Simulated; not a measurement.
Results of a calculation; reference values are marked as such.
No34+, 68 electrons, occupied as [Xe] 4f14. Level of theory: scalar-relativistic Kohn-Sham, PBE, spin-unpolarised, spherical densities, point nucleus (a radial shooting solver on a logarithmic mesh with Libxc functionals).

Normalised radial functions P(r) = r R(r), r in bohr:

r              4d      4f       5p
0.001395   0.0002  0.0000   0.0165
0.001585   0.0003  0.0000   0.0201
0.001802   0.0005  0.0000   0.0245
0.002048   0.0007  0.0000   0.0298
0.002327   0.0009  0.0000   0.0362
0.002666   0.0013  0.0000   0.0445
0.00303    0.0018  0.0000   0.0539
0.003444   0.0025  0.0000   0.0652
0.003914   0.0035  0.0000   0.0788
0.004485   0.0050  0.0000   0.0959
0.005097   0.0070  0.0001   0.1151
0.005793   0.0097  0.0001   0.1376
0.006584   0.0134  0.0002   0.1637
0.007483   0.0186  0.0003   0.1937
0.008573   0.0261  0.0004   0.2300
0.009744   0.0359  0.0007   0.2682
0.01107    0.0491  0.0010   0.3099
0.01259    0.0668  0.0017   0.3541
0.01431    0.0904  0.0026   0.3994
0.01639    0.1238  0.0042   0.4460
0.01863    0.1650  0.0065   0.4850
0.02117    0.2179  0.0100   0.5149
0.02406    0.2846  0.0154   0.5301
0.02735    0.3672  0.0234   0.5244
0.03133    0.4737  0.0362   0.4882
0.03561    0.5917  0.0541   0.4192
0.04047    0.7246  0.0798   0.3121
0.046      0.8671  0.1163   0.1663
0.05228    1.0098  0.1671  -0.0133
0.0599     1.1457  0.2413  -0.2273
0.06808    1.2381  0.3348  -0.4284
0.07737    1.2722  0.4554  -0.5995
0.08794    1.2225  0.6058  -0.7060
0.09995    1.0662  0.7866  -0.7142
0.1145     0.7680  1.0081  -0.5883
0.1301     0.3648  1.2350  -0.3390
0.1479    -0.1340  1.4650   0.0117
0.1681    -0.6828  1.6777   0.4062
0.1911    -1.2175  1.8494   0.7610
0.2189    -1.6896  1.9598   0.9898
0.2488    -1.9759  1.9750   0.9842
0.2828    -2.0693  1.8946   0.7298
0.3214    -1.9678  1.7228   0.2552
0.3682    -1.6868  1.4606  -0.3880
0.4185    -1.3262  1.1697  -0.9840
0.4756    -0.9462  0.8717  -1.4328
0.5406    -0.6081  0.5989  -1.6399
0.6144    -0.3482  0.3751  -1.5826
0.7039    -0.1671  0.2030  -1.2945
0.8       -0.0721  0.1004  -0.9233
0.9093    -0.0264  0.0432  -0.5677
1.033     -0.0080  0.0159  -0.2976
1.175     -0.0020  0.0049  -0.1308
1.346     -0.0003  0.0011  -0.0440
1.529     0.0000  0.0002  -0.0126
1.738     0.0000  0.0000  -0.0028

4d: eigenvalue -2092.9 eV, 1 radial node at r = 0.143 bohr, <r> = 0.301 bohr, 90 % of the charge inside 0.442 bohr. 4f: eigenvalue -1645.4 eV, 0 radial nodes, <r> = 0.287 bohr, 90 % of the charge inside 0.436 bohr. 5p: eigenvalue -1235.6 eV, 3 radial nodes at r = 0.0518, 0.147, 0.340 bohr, <r> = 0.565 bohr, 90 % of the charge inside 0.790 bohr.

The calculation behind this needed 0.14 s (wall time) on one thread (processor not recorded).
